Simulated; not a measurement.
Method: r2SCAN-D4/def2-SVP. No frequencies were computed at this level.

Input:
```yaml
crystal:
  periodic: [false, false, false]
  atoms:
    - { symbol: Hf, position_ang: [0.164748, -0.205855, 0.345151] }
    - { symbol: N, position_ang: [2.117492, -0.622558, 0.79314] }
    - { symbol: C, position_ang: [2.509573, -0.006169, 2.049282] }
    - { symbol: C, position_ang: [2.902681, -0.038965, -0.280758] }
    - { symbol: H, position_ang: [3.565622, -0.222945, 2.275753] }
    - { symbol: H, position_ang: [2.399591, 1.097634, 2.024264] }
    - { symbol: H, position_ang: [1.896472, -0.407762, 2.859777] }
    - { symbol: H, position_ang: [2.754539, 1.063257, -0.361805] }
    - { symbol: H, position_ang: [3.978276, -0.206172, -0.114893] }
    - { symbol: H, position_ang: [2.636329, -0.509391, -1.234898] }
    - { symbol: N, position_ang: [-0.828771, -1.06718, 1.912685] }
    - { symbol: C, position_ang: [-2.241461, -0.863308, 1.64202] }
    - { symbol: C, position_ang: [-0.566266, -2.494291, 1.987435] }
    - { symbol: H, position_ang: [-2.562583, -1.344371, 0.689044] }
    - { symbol: H, position_ang: [-2.86038, -1.296006, 2.443347] }
    - { symbol: H, position_ang: [-2.460678, 0.210517, 1.595176] }
    - { symbol: H, position_ang: [-1.120463, -2.9482, 2.824325] }
    - { symbol: H, position_ang: [-0.876245, -3.023929, 1.063112] }
    - { symbol: H, position_ang: [0.500736, -2.660792, 2.153418] }
    - { symbol: H, position_ang: [-0.11022, 1.607274, 0.385868] }
    - { symbol: H, position_ang: [-0.284561, -1.052592, -1.218337] }
basis:
  gaussian: { orbitals: def2-svp }
hamiltonian:
  xc: r2scan
  dispersion: d4
relax:
  max_steps: 150
```

Output:

```
[...]
reference -8654.09714946 eV, -318.0322042851 hartree; 32, 32 occupied and 154, 154 virtual orbitals, 2102 factors
relax step  16: F+E_penalty+E_count = -8654.23068459 eV  Δ(F+E_penalty+E_count) = -8.064e-4 eV  max|allowed force component| = 7.305e-2 eV/Å  Δτ_max = 0.0547 Å  (34 SCF iters, accepted)
these checks for a lower state are left out or cut short: starts, cluster_reference, orbital_swaps, neighbouring_geometries, increment
2102 factors; their error is unknown
mean field -8654.09802489 eV, -318.0322364563 hartree, gradient 1.4e-5 eV, S^2 0.000000; 0 other end points of the search recorded, 0 dependent functions left out
reference -8654.09804838 eV, -318.0322373196 hartree; 32, 32 occupied and 154, 154 virtual orbitals, 2102 factors
relax step  17: F+E_penalty+E_count = -8654.23168447 eV  Δ(F+E_penalty+E_count) = -9.999e-4 eV  max|allowed force component| = 3.490e-2 eV/Å  Δτ_max = 0.0348 Å  (32 SCF iters, accepted)
these checks for a lower state are left out or cut short: starts, cluster_reference, orbital_swaps, neighbouring_geometries, increment
2102 factors; their error is unknown
mean field -8654.09816081 eV, -318.0322414514 hartree, gradient 1.2e-5 eV, S^2 0.000000; 0 other end points of the search recorded, 0 dependent functions left out
reference -8654.09818432 eV, -318.0322423155 hartree; 32, 32 occupied and 154, 154 virtual orbitals, 2102 factors
relax step  18: F+E_penalty+E_count = -8654.23203101 eV  Δ(F+E_penalty+E_count) = -3.465e-4 eV  max|allowed force component| = 3.053e-2 eV/Å  Δτ_max = 0.0267 Å  (33 SCF iters, accepted)
these checks for a lower state are left out or cut short: starts, cluster_reference, orbital_swaps, neighbouring_geometries, increment
2102 factors; their error is unknown
mean field -8654.09840289 eV, -318.0322503476 hartree, gradient 1.2e-5 eV, S^2 0.000000; 0 other end points of the search recorded, 0 dependent functions left out
reference -8654.09842643 eV, -318.0322512126 hartree; 32, 32 occupied and 154, 154 virtual orbitals, 2102 factors
relax step  19: F+E_penalty+E_count = -8654.23236115 eV  Δ(F+E_penalty+E_count) = -3.301e-4 eV  max|allowed force component| = 2.072e-2 eV/Å  Δτ_max = 0.0264 Å  (33 SCF iters, accepted)
these checks for a lower state are left out or cut short: starts, cluster_reference, orbital_swaps, neighbouring_geometries, increment
2102 factors; their error is unknown
mean field evaluation 160: about -8654.0980 eV, gradient 9.3e-6 eV
mean field -8654.09797416 eV, -318.0322345921 hartree, gradient 9.9e-6 eV, S^2 0.000000; 0 other end points of the search recorded, 0 dependent functions left out
reference -8654.09799782 eV, -318.0322354616 hartree; 32, 32 occupied and 154, 154 virtual orbitals, 2102 factors
relax step  20: F+E_penalty+E_count = -8654.23240364 eV  Δ(F+E_penalty+E_count) = -4.248e-5 eV  max|allowed force component| = 9.640e-2 eV/Å  Δτ_max = 0.1410 Å  (31 SCF iters, accepted)
these checks for a lower state are left out or cut short: starts, cluster_reference, orbital_swaps, neighbouring_geometries, increment
2102 factors; their error is unknown
mean field -8654.09903116 eV, -318.0322734360 hartree, gradient 1.4e-5 eV, S^2 0.000000; 0 other end points of the search recorded, 0 dependent functions left out
reference -8654.09905478 eV, -318.0322743040 hartree; 32, 32 occupied and 154, 154 virtual orbitals, 2102 factors
relax step  21: F+E_penalty+E_count = -8654.23332080 eV  Δ(F+E_penalty+E_count) = -9.172e-4 eV  max|allowed force component| = 3.620e-2 eV/Å  Δτ_max = 0.0442 Å  (33 SCF iters, accepted)
these checks for a lower state are left out or cut short: starts, cluster_reference, orbital_swaps, neighbouring_geometries, increment
2102 factors; their error is unknown
mean field -8654.09933336 eV, -318.0322845417 hartree, gradient 1.2e-5 eV, S^2 0.000000; 0 other end points of the search recorded, 0 dependent functions left out
reference -8654.09935699 eV, -318.0322854101 hartree; 32, 32 occupied and 154, 154 virtual orbitals, 2102 factors
relax step  22: F+E_penalty+E_count = -8654.23366419 eV  Δ(F+E_penalty+E_count) = -3.434e-4 eV  max|allowed force component| = 1.726e-2 eV/Å  Δτ_max = 0.0215 Å  (34 SCF iters, accepted)
these checks for a lower state are left out or cut short: starts, cluster_reference, orbital_swaps, neighbouring_geometries, increment
2102 factors; their error is unknown
mean field -8654.09944932 eV, -318.0322888031 hartree, gradient 2.4e-5 eV, S^2 0.000000; 0 other end points of the search recorded, 0 dependent functions left out
reference -8654.09947301 eV, -318.0322896736 hartree; 32, 32 occupied and 154, 154 virtual orbitals, 2102 factors
relax step  23: F+E_penalty+E_count = -8654.23414779 eV  Δ(F+E_penalty+E_count) = -4.836e-4 eV  max|allowed force component| = 5.733e-2 eV/Å  Δτ_max = 0.1439 Å  (31 SCF iters, accepted)
these checks for a lower state are left out or cut short: starts, cluster_reference, orbital_swaps, neighbouring_geometries, increment
2102 factors; their error is unknown
mean field -8654.09889561 eV, -318.0322684546 hartree, gradient 1.4e-5 eV, S^2 0.000000; 0 other end points of the search recorded, 0 dependent functions left out
reference -8654.09891939 eV, -318.0322693287 hartree; 32, 32 occupied and 154, 154 virtual orbitals, 2102 factors
relax step  24: F+E_penalty+E_count = -8654.23372025 eV  Δ(F+E_penalty+E_count) = +4.275e-4 eV  max|allowed force component| = 6.467e-2 eV/Å  Δτ_max = 0.0851 Å  (32 SCF iters, rejected (line search))
these checks for a lower state are left out or cut short: starts, cluster_reference, orbital_swaps, neighbouring_geometries, increment
2102 factors; their error is unknown
mean field evaluation 192: about -8654.0996 eV, gradient 5.1e-1 eV
mean field -8654.10003025 eV, -318.0323101519 hartree, gradient 1.3e-5 eV, S^2 0.000000; 0 other end points of the search recorded, 0 dependent functions left out
reference -8654.10005396 eV, -318.0323110234 hartree; 32, 32 occupied and 154, 154 virtual orbitals, 2102 factors
relax step  25: F+E_penalty+E_count = -8654.23474439 eV  Δ(F+E_penalty+E_count) = -5.966e-4 eV  max|allowed force component| = 4.622e-2 eV/Å  Δτ_max = 0.0262 Å  (34 SCF iters, accepted)
these checks for a lower state are left out or cut short: starts, cluster_reference, orbital_swaps, neighbouring_geometries, increment
2102 factors; their error is unknown
mean field -8654.10027885 eV, -318.0323192879 hartree, gradient 1.3e-5 eV, S^2 0.000000; 0 other end points of the search recorded, 0 dependent functions left out
reference -8654.10030259 eV, -318.0323201602 hartree; 32, 32 occupied and 154, 154 virtual orbitals, 2102 factors
relax step  26: F+E_penalty+E_count = -8654.23502139 eV  Δ(F+E_penalty+E_count) = -2.770e-4 eV  max|allowed force component| = 1.726e-2 eV/Å  Δτ_max = 0.0275 Å  (34 SCF iters, accepted)
these checks for a lower state are left out or cut short: starts, cluster_reference, orbital_swaps, neighbouring_geometries, increment
2102 factors; their error is unknown
mean field -8654.10031863 eV, -318.0323207499 hartree, gradient 1.3e-5 eV, S^2 0.000000; 0 other end points of the search recorded, 0 dependent functions left out
reference -8654.10034238 eV, -318.0323216225 hartree; 32, 32 occupied and 154, 154 virtual orbitals, 2102 factors
relax step  27: F+E_penalty+E_count = -8654.23512005 eV  Δ(F+E_penalty+E_count) = -9.866e-5 eV  max|allowed force component| = 1.495e-2 eV/Å  Δτ_max = 0.0267 Å  (33 SCF iters, accepted)
these checks for a lower state are left out or cut short: starts, cluster_reference, orbital_swaps, neighbouring_geometries, increment
2102 factors; their error is unknown
mean field -8654.10034418 eV, -318.0323216885 hartree, gradient 1.4e-5 eV, S^2 0.000000; 0 other end points of the search recorded, 0 dependent functions left out
reference -8654.10036794 eV, -318.0323225618 hartree; 32, 32 occupied and 154, 154 virtual orbitals, 2102 factors
relax step  28: F+E_penalty+E_count = -8654.23522825 eV  Δ(F+E_penalty+E_count) = -1.082e-4 eV  max|allowed force component| = 1.015e-2 eV/Å  Δτ_max = 0.0385 Å  (32 SCF iters, accepted)
these checks for a lower state are left out or cut short: starts, cluster_reference, orbital_swaps, neighbouring_geometries, increment
2102 factors; their error is unknown
mean field evaluation 224: about -8654.1003 eV, gradient 1.3e-5 eV
mean field -8654.10034989 eV, -318.0323218984 hartree, gradient 1.3e-5 eV, S^2 0.000000; 0 other end points of the search recorded, 0 dependent functions left out
reference -8654.10037366 eV, -318.0323227719 hartree; 32, 32 occupied and 154, 154 virtual orbitals, 2102 factors
relax step  29: F+E_penalty+E_count = -8654.23527618 eV  Δ(F+E_penalty+E_count) = -4.793e-5 eV  max|allowed force component| = 8.848e-3 eV/Å  Δτ_max = 0.0188 Å  (33 SCF iters, accepted)
these checks for a lower state are left out or cut short: starts, cluster_reference, orbital_swaps, neighbouring_geometries, increment
2102 factors; their error is unknown
mean field -8654.10034832 eV, -318.0323218408 hartree, gradient 1.3e-5 eV, S^2 0.000000; 0 other end points of the search recorded, 0 dependent functions left out
reference -8654.10037210 eV, -318.0323227146 hartree; 32, 32 occupied and 154, 154 virtual orbitals, 2102 factors
relax step  30: F+E_penalty+E_count = -8654.23531286 eV  Δ(F+E_penalty+E_count) = -3.669e-5 eV  max|allowed force component| = 6.938e-3 eV/Å  Δτ_max = 0.0181 Å  (33 SCF iters, accepted)
these checks for a lower state are left out or cut short: starts, cluster_reference, orbital_swaps, neighbouring_geometries, increment
2102 factors; their error is unknown
mean field -8654.10033580 eV, -318.0323213809 hartree, gradient 1.3e-5 eV, S^2 0.000000; 0 other end points of the search recorded, 0 dependent functions left out
reference -8654.10035959 eV, -318.0323222549 hartree; 32, 32 occupied and 154, 154 virtual orbitals, 2102 factors
relax step  31: F+E_penalty+E_count = -8654.23533666 eV  Δ(F+E_penalty+E_count) = -2.379e-5 eV  max|allowed force component| = 6.160e-3 eV/Å  Δτ_max = 0.0162 Å  (33 SCF iters, accepted)
these checks for a lower state are left out or cut short: starts, cluster_reference, orbital_swaps, neighbouring_geometries, increment
2102 factors; their error is unknown
mean field -8654.10030947 eV, -318.0323204132 hartree, gradient 1.3e-5 eV, S^2 0.000000; 0 other end points of the search recorded, 0 dependent functions left out
reference -8654.10033326 eV, -318.0323212875 hartree; 32, 32 occupied and 154, 154 virtual orbitals, 2102 factors
relax step  32: F+E_penalty+E_count = -8654.23533511 eV  Δ(F+E_penalty+E_count) = +1.550e-6 eV  max|allowed force component| = 1.082e-2 eV/Å  Δτ_max = 0.0159 Å  (33 SCF iters, rejected (line search))
these checks for a lower state are left out or cut short: starts, cluster_reference, orbital_swaps, neighbouring_geometries, increment
2102 factors; their error is unknown
mean field -8654.10032902 eV, -318.0323211315 hartree, gradient 1.3e-5 eV, S^2 0.000000; 0 other end points of the search recorded, 0 dependent functions left out
reference -8654.10035280 eV, -318.0323220055 hartree; 32, 32 occupied and 154, 154 virtual orbitals, 2102 factors
relax step  33: F+E_penalty+E_count = -8654.23534660 eV  Δ(F+E_penalty+E_count) = -9.941e-6 eV  max|allowed force component| = 2.453e-3 eV/Å  Δτ_max = 0.0078 Å  (35 SCF iters, accepted)
2102 factors; their error is unknown
mean field evaluation 256: about -8654.1003 eV, gradient 3.4e-4 eV
mean field -8654.10032902 eV, -318.0323211315 hartree, gradient 1.3e-5 eV, S^2 0.000000; 1 other end points of the search recorded, 0 dependent functions left out
reference -8654.10035280 eV, -318.0323220055 hartree; 32, 32 occupied and 154, 154 virtual orbitals, 2102 factors
Total energy: -8654.23537038 eV, -318.0372838102 hartree
Atom 0 at     0.004837     0.288722     0.510004 Å, force     0.001858    -0.002453    -0.000732 eV/Å
Atom 1 at     2.009721     0.062201     0.708398 Å, force    -0.000135     0.000166     0.000896 eV/Å
Atom 2 at     2.577938     0.137817     2.038170 Å, force    -0.000094     0.000107     0.000200 eV/Å
Atom 3 at     2.969229    -0.220679    -0.335600 Å, force    -0.000434    -0.000009    -0.000106 eV/Å
Atom 4 at     3.077034    -0.808710     2.331780 Å, force     0.000136    -0.000109    -0.000161 eV/Å
Atom 5 at     3.324426     0.951945     2.129268 Å, force     0.000115     0.000056    -0.000173 eV/Å
Atom 6 at     1.788088     0.344081     2.786005 Å, force     0.000061     0.000010     0.000148 eV/Å
Atom 7 at     3.742516     0.569849    -0.414313 Å, force    -0.000130    -0.000110    -0.000192 eV/Å
Atom 8 at     3.495230    -1.181693    -0.163079 Å, force    -0.000073    -0.000073     0.000061 eV/Å
Atom 9 at     2.467590    -0.289147    -1.317133 Å, force    -0.000090    -0.000134    -0.000006 eV/Å
Atom 10 at    -0.893876    -1.299758     1.381034 Å, force     0.000074     0.000584     0.000171 eV/Å
Atom 11 at    -2.330163    -1.293659     1.169611 Å, force    -0.000398     0.000269     0.000412 eV/Å
Atom 12 at    -0.429358    -2.408926     2.179493 Å, force    -0.000013    -0.000327     0.000095 eV/Å
Atom 13 at    -2.677776    -2.191643     0.621024 Å, force     0.000269     0.000029    -0.000192 eV/Å
Atom 14 at    -2.891724    -1.236261     2.123052 Å, force     0.000199    -0.000233    -0.000199 eV/Å
Atom 15 at    -2.633794    -0.417193     0.560886 Å, force     0.000114    -0.000178    -0.000178 eV/Å
Atom 16 at    -0.900237    -2.417726     3.183444 Å, force     0.000039     0.000086    -0.000172 eV/Å
Atom 17 at    -0.660857    -3.383136     1.702889 Å, force     0.000080     0.000007     0.000008 eV/Å
Atom 18 at     0.662067    -2.354740     2.317272 Å, force    -0.000067     0.000023    -0.000002 eV/Å
Atom 19 at    -0.554283     1.724522     1.577939 Å, force    -0.001015     0.001049    -0.000350 eV/Å
Atom 20 at    -0.632177     0.432329    -1.257039 Å, force    -0.000498     0.001240     0.000472 eV/Å
Dipole moment:     0.318971    -0.445533     0.182868 e Å
```

Cost: about 13 core-minutes (a rough figure).
